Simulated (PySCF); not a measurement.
Level of theory: PySCF 2.14.0 with PBE-D3(BJ)/def2-TZVP // B3LYP-D3(BJ)/def2-SVP. Isolated molecules, 0 K electronic values unless said otherwise. One relaxed conformer stands for a flexible species; it need not be the lowest. Excitations are Tamm–Dancoff values on a coarser integration grid. The basis has no diffuse functions, so Rydberg states are missing or too high.

Reference species (SMILES): `[CH3][In]([CH3])[CH3]` (neutral, multiplicity 1).

```yaml
HOMO–LUMO gap: 4.22 eV
brightest of the four lowest singlets (TDA): 5.69 eV
S1 excitation (TDA): 4.29 eV
```

After one change: the HOMO–LUMO gap falls by 1.08 eV; the brightest of the four lowest singlets (TDA) falls by 1.84 eV; the S1 excitation (TDA) falls by 0.73 eV.

### Question
Which change was made? The new species is one of these.
A. `C[N](C)[In]([CH3])[CH3]` (C–N–In–C torsion 180°)
B. `C[N](C)[In]([N](C)C)[N](C)C`
C. `C[N](C)[In]([CH3])[N](C)C` (C–N–In–N torsion 13°, N–In–N–C torsion 11°)

### Answer
A, `C[N](C)[In]([CH3])[CH3]` (C–N–In–C torsion 180°)
